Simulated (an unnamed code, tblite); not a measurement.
Removing and adding an electron: (Cl2Al-mu-NCS)2 (Al2C2S2N2Cl4). Charge 0, multiplicity 1. Geometry: PBE0-D4/def2-SVP. The unnamed code, gas phase; energy differences of separate SCF runs; the oxidised species was run as a doublet alone; the reduced species was run as a doublet alone.

| atom | x (Å) | y (Å) | z (Å) |
| --- | --- | --- | --- |
| Al1 | 0.377 | -1.247 | 0.611 |
| Cl2 | 1.613 | -1.249 | 2.301 |
| Cl3 | -0.308 | -3.056 | -0.189 |
| N4 | -1.054 | 0.059 | 0.770 |
| C5 | -2.051 | 0.106 | 1.482 |
| S6 | -3.311 | 0.165 | 2.381 |
| Al7 | -0.366 | 1.257 | -0.596 |
| Cl8 | 0.338 | 3.048 | 0.231 |
| Cl9 | -1.600 | 1.298 | -2.286 |
| N10 | 1.054 | -0.059 | -0.771 |
| C11 | 2.035 | -0.121 | -1.504 |
| S12 | 3.273 | -0.201 | -2.430 |

The xTB rows come from tblite.

| level | −HOMO (eV) | vertical IE (eV) | −LUMO (eV) | vertical EA (eV) | HOMO–LUMO gap (eV) | IE − EA (eV) | remarks |
| --- | --- | --- | --- | --- | --- | --- | --- |
| GFN1-xTB | 11.78 | 14.19 | 8.59 | 6.50 | 3.19 | 7.69 | – |
| GFN2-xTB | 11.90 | 13.69 | 8.47 | 6.40 | 3.43 | 7.29 | – |
| PBE-D4/def2-TZVP | 7.48 | – | 3.53 | 1.46 | 3.95 | – | HOMO above zero (-1 doublet) |
| PBE0-D4/def2-TZVP | 8.69 | 10.14 | 2.72 | 1.33 | 5.97 | 8.81 | HOMO above zero (-1 doublet) |
| r2SCAN0-D4/def2-TZVP | 8.90 | – | 2.62 | 1.33 | 6.27 | – | HOMO above zero (-1 doublet) |

Run but left out: PBE-D4/def2-TZVP (charge +1 doublet: an occupied level 0.07 eV above an empty one).   A HOMO above zero means that the electron is unbound at that level or that self-interaction error raises the level; the energy of removing that electron tells which. Raw xTB energy differences between charge states are shifted by several eV; the methods need an empirical correction for them. Sets without diffuse functions give affinities that are too small.

Wall time of the runs with 12 atoms in the input: PBE-D4/def2-TZVP single point in the unnamed code (2 runs), 11 to 21 s each on 4 threads; PBE0-D4/def2-TZVP single point in the unnamed code (3 runs), 30 to 64 s each on 4 threads; r2SCAN0-D4/def2-TZVP single point in the unnamed code (2 runs), 42 to 70 s each on 4 threads. They ran on Arm Neoverse V2. The hosts were shared, and the unnamed code was a development build.
